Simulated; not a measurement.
Two isomers of C2H4O2Si: A = `O=C1OC1[SiH3]`, B = `C=C1O[SiH2]O1`.

Gas-phase electronic energies from the program, PBE0-D4/def2-TZVP geometries. CBS: MP2 limit from def2 TZ/QZ plus the TZ coupled-cluster correction, frozen cores. DFT in def2-TZVPP. B3LYP here is the variant with VWN-RPA as its local correlation; programs differ in this.

A:

Z-matrix (Å, degrees):
```
C
Si 1 1.883
C 1 1.446 2 123.3
O 1 1.535 2 115.4 3 60.3
H 1 1.089 2 118.8 3 -164.0
H 2 1.481 1 108.5 3 -12.4
H 2 1.484 1 107.3 3 107.7
H 2 1.483 1 109.0 3 -133.2
O 3 1.181 1 153.9 2 -81.7
```

B:

```xyz
9

C    -0.613   -1.711   -0.311
C    -0.175   -0.487   -0.088
O     0.997   -0.102    0.534
Si    0.533    1.487    0.271
O    -0.780    0.709   -0.423
H    -0.025   -2.556    0.011
H    -1.557   -1.857   -0.814
H     1.385    2.248   -0.667
H     0.234    2.269    1.489
```

(1) Which isomer does CCSD(T)/CBS put lower? Give the gap. (An estimate is asked.)

(2) Give E(B) − E(A) in kcal/mol with CCSD/def2-TZVPP, CCSD(T)/def2-TZVPP, B3LYP, B2PLYP, CCSD(T)/def2-SVP, LDA (SPW92), PBE-D4. (An estimate is asked.)

(3) Does the order hold for the free energy at 298.15 K (harmonic terms from PBE0-D4)? (Estimate.)

Largest T1 diagnostic: 0.016.

Results:

(1) The program gave: B, by 55.1 kcal/mol.

(2) Computed: CCSD/def2-TZVPP -55.1, CCSD(T)/def2-TZVPP -53.3, B3LYP -51.3, B2PLYP -52.4, CCSD(T)/def2-SVP -41.6, LDA (SPW92) -52.0, PBE-D4 -45.6. None reverses the order clearly.

(3) The program gave: Yes: G(B) − G(A) = -51.2 kcal/mol.

In def2-TZVPP, CCSD(T) changes the Hartree–Fock value by +5.3 kcal/mol (the triples alone add +1.8 kcal/mol) and MP2 changes it by +4.5 kcal/mol. From PBE to PBE0 (25 % exact exchange), in def2-TZVPP and without D4, E(B) − E(A) moves by −5.3 kcal/mol.

Wall times of runs on species here (9 atoms): PBE-D4/def2-TZVPP single point (2 runs), 3.5 to 3.6 s each; PBE0-D4/def2-TZVPP single point (2 runs), 3.8 to 4.1 s each; CCSD(T)/def2-SVP single point (2 runs), 5.5 to 6 s each; PBE0-D4/def2-TZVP relaxation (2 runs), 28 to 41 s each; CCSD(T)/def2-TZVPP single point (2 runs), 2.3 to 2.5 min each; PBE0-D4/def2-TZVP vibrational analysis (2 runs), 3 min each. They ran on 2 threads of Arm Neoverse V1. The hosts were shared, so the times are rough. The program was a development build.
